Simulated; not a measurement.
`OC1(S)C[SiH2]1`, charge 0, multiplicity 1.

Question: Give a relaxed structure at PBE0-D4/def2-TZVP. (Best estimate.)

Answer: Computed: 
Z-matrix (Å, degrees):
```
C
S 1 1.793
C 1 1.545 2 110.6
O 1 1.389 2 116.2 3 136.3
Si 1 1.860 2 118.1 3 -72.2
H 2 1.344 1 97.4 3 154.7
H 3 1.087 1 112.8 2 138.9
H 3 1.085 1 118.1 2 2.9
H 4 0.966 1 107.9 2 -59.7
H 5 1.476 1 118.7 2 -5.9
H 5 1.478 1 119.1 2 -156.5
```
This is one stationary point; other conformers may exist.

Wall time of a run on this molecule: PBE0-D4/def2-TZVP vibrational analysis, 3.1 min. It ran on 4 threads of Arm Neoverse V2. Shared host; development build.
